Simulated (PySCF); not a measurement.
# How the electrostatic solvation energy scales with the dielectric constant

System: methoxyborane, H₂B–OCH₃ (CH₅BO), singlet, at a GFN2-xTB geometry. Level: B3LYP/6-31+G* (PySCF). Sums are taken with unrounded values, so a last digit can differ.

IEF-PCM at a fixed geometry gives E(solvent) - E(gas) = -2.10 kcal/mol in acetonitrile (ε = 35.688). Other solvents: methanol (ε = 32.613), 2-propanol (ε = 19.264), toluene (ε = 2.3741).

**Question.** Estimate the other solvents by scaling with f(ε) = (ε - 1)/(2ε + 1) (Onsager, for a dipole).

**Answer.** f = 0.4793 for acetonitrile; each estimate is -2.10 × f(ε)/0.4793.
| solvent | f(ε) | estimate (kcal/mol) | IEF-PCM run (kcal/mol) |
|---|---|---|---|
| methanol | 0.4774 | -2.09 | -2.09 |
| 2-propanol | 0.4621 | -2.02 | -2.02 |
| toluene | 0.2390 | -1.05 | -1.00 |
The scaling leaves out higher multipoles, the cavity's shape and the solute's polarisation. Cavity and dispersion terms are in neither column.
